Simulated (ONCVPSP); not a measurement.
**Before and after: ONCV potential for Np (Z = 93)**

ONCVPSP 4.0.1 input, shortened (lines: element, Z, core and valence counts, functional; n l f; lmax; l rc ep ncon nbas qcut; lloc lpopt rc5 dvloc0; l nproj debl; icmod fcfact rcfact), Wu-Cohen, scalar-relativistic:

```
  Np 93.00   13    5  -118130      upf
    1    0    2.00
    2    0    2.00
    2    1    6.00
    3    0    2.00
    3    1    6.00
    3    2   10.00
    4    0    2.00
    4    1    6.00
    4    2   10.00
    4    3   14.00
    5    0    2.00
    5    1    6.00
    5    2   10.00
    5    3    4.00
    6    0    2.00
    6    1    6.00
    6    2    1.00
    7    0    2.00
    3
    0    2.60    0.00    4    8    4.50
    1    2.50    0.00    4    9    6.90
    2    3.20    0.00    3    8    4.00
    3    1.15    0.00    4    8    9.90
    4    5    0.75    2.00
    0    2    1.40
    1    2    3.50
    2    2    3.00
    3    2    3.40
    0    0.00    0.00
```

All-electron outer shells of the reference configuration (Wu-Cohen, scalar-relativistic, ld1.x):

| shell | level (eV) | outermost node (bohr) | outermost maximum (bohr) |
| --- | --- | --- | --- |
| 5d | -104.61 | 0.42 | 0.78 |
| 6s | -49.98 | 0.76 | 1.32 |
| 6p | -23.99 | 0.87 | 1.58 |
| 7s | -4.34 | 1.71 | 3.42 |
| 5f | -4.26 | 0.43 | 1.02 |
| 6d | -2.29 | 1.05 | 2.35 |

Change: s: qcut 3.9; p: qcut 6; d: qcut 3.5; f: qcut 8.6.

Cutoffs: the cutoffs (Ha) at which the residual kinetic energy of the hardest occupied pseudo-wave falls to 1 and 0.1 mHa per electron; they do not see the model core or the augmentation charge, which bear on the density cutoff. Errors are all-electron minus pseudo energies relative to the spin-unpolarised reference configuration.

**Question.** What does the change do?

**Answer.** The potential gets harder (85 Ha and 195 Ha → 184 Ha and 213 Ha); both files keep a bound ghost (d, p, s); of the 3 tests that both files solve, the error grows in 1 and shrinks in 0 by more than 15 % and 0.3 meV (median size 13.3 → 14.0 meV).

| quantity | base | changed |
| --- | --- | --- |
| cutoff, loose | 85 Ha | 184 Ha |
| cutoff, tight | 195 Ha | 213 Ha |
| loose cutoff by channel | s 6.7 Ha, p 12 Ha, d 4.9 Ha, f 85 Ha | s 5.3 Ha, p 10 Ha, d 4.6 Ha, f 184 Ha |
| bound ghosts | s, p, d | s, p, d |
| GHOST(+) flags under 300 eV | none | p at 155.1 eV |
| tests with a reliable result | 3 of 4 | 3 of 4 |
| error for 5f4 6s2 6p6 6d1 7s1, meV [ΔE 6.85 eV] | -4.7 | -4.7 |
| error for 5f4 6s2 6p6 6d1 7s0, meV [ΔE 19.04 eV] | -13 | -14 |
| error for 5f4 6s1 6p6 6d1 7s2, meV [ΔE 55.04 eV] | -258 | -305 |
| s: phases at 2.65 bohr within 0.05 rad from the reference energy up to (Ha; the scan ends near 5) | 4.3 | 4.1 |
| p: phases at 2.54 bohr within 0.05 rad from the reference energy up to (Ha; the scan ends near 5) | to the end of the scan | 5.0 |
| d: phases at 3.24 bohr within 0.05 rad from the reference energy up to (Ha; the scan ends near 5) | 4.2 | 4.3 |
| f: phases at 1.17 bohr within 0.05 rad from the reference energy up to (Ha; the scan ends near 5) | to the end of the scan | to the end of the scan |

 A true bound ghost makes a file unfit for plane-wave use even where its test errors are small: the radial tests pick states by their node count and pass the ghost by.

The phases are scanned on a grid, which can step over a narrow ghost, so a range of agreement may be shorter than given.

Of two timed runs behind this, the shorter took 5.1 s of wall time and the longer 5.5 s, on one thread (processor not recorded).
